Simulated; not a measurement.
Kinetic energies: the exact non-interacting value of the Kohn-Sham orbitals and orbital-free approximations, as 100 (|E| - |E exact|)/|E exact|, negative where the magnitude is too small. Species: Lr+ [Rn] 5f14 7s2; Os3+ [Xe] 4f14 5d5; In2+ [Kr] 4d10 5s1. Calculated with a radial shooting solver on a logarithmic mesh with Libxc functionals: non-relativistic Kohn-Sham, LDA (Slater exchange, Perdew-Wang correlation), spin-polarised, spherical densities, point nucleus. Every spin shell is full or empty, so the densities are truly spherical. Functionals are evaluated on that one density, not self-consistently.

| functional | Lr+ | Os3+ | In2+ |
|---|---|---|---|
| exact (hartree) | 33543.1 | 16278.8 | 5733.10 |
| Thomas-Fermi | -4.24 | -4.72 | -5.32 |
| von Weizsacker | -67.52 | -63.98 | -58.20 |
| revAPBEK | +0.17 | +0.16 | +0.30 |
| Perdew 92 | -0.63 | -0.71 | -0.67 |
| Thakkar | -0.84 | -0.79 | -0.56 |
| Pearson | -0.76 | -0.88 | -0.92 |
| DePristo-Kress | -0.20 | -0.22 | -0.09 |
| Ernzerhof | -0.45 | -0.50 | -0.40 |

Time and hardware: 3 timed runs behind this needed 0.18 to 0.31 s of wall time each, on one thread (processor not recorded).
